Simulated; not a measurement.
Values are calculated unless marked as measured or tabulated.
Dispersion coefficients C6 (hartree bohr^6) between ground-configuration atoms and ions, from the Casimir-Polder integral (3/pi) of alpha_A(iw) alpha_B(iw). Code: a radial shooting solver on a logarithmic mesh with Libxc functionals. Model: scalar-relativistic Kohn-Sham, LDA (Slater exchange, Perdew-Wang correlation), spin-polarised, spherical densities, finite nucleus; open shells are filled with parallel spins first (spin-orbit coupling, left out, can overturn this in heavy ions); Fermi nuclear charge, rms radius of each element as measured or else 0.836 A^(1/3) + 0.57 fm. Response by self-consistent Sternheimer equations with the Hartree and adiabatic LDA kernel, the relativistic mass of each level held fixed and spin-orbit coupling left out. For heavy and open-shell atoms this level of theory can miss by tens of per cent.

C6       Hg   Pb2+     Ra     K+    Pm+   Ne2+
Hg    328.1
Pb2+  166.5  89.96
Ra     1019  458.7   4159
K+    84.65  46.78  220.6  24.69
Pm+   451.7  211.7   1705  103.8  714.2
Ne2+  15.72  9.303  37.16  4.930  18.24  1.108

Static polarisabilities (bohr^3): Hg ([Hg]) 33.77, Pb2+ ([Hg]) 12.95, Ra ([Rn] 7s2) 218.4, K+ ([Ar]) 5.743, Pm+ ([Xe] 4f5 6s1) 79.23, Ne2+ ([He] 2s2 2p4) 0.8725. The combination rule 2 Ca Cb / ((alpha_b/alpha_a) Ca + (alpha_a/alpha_b) Cb) gives 192.6 for Pm+-Pb2+, against 211.7 from the integral.

Run times: 6 timed runs behind this needed 0.66 to 9.3 s of wall time each (median 3.7 s), on one thread (processor not recorded).
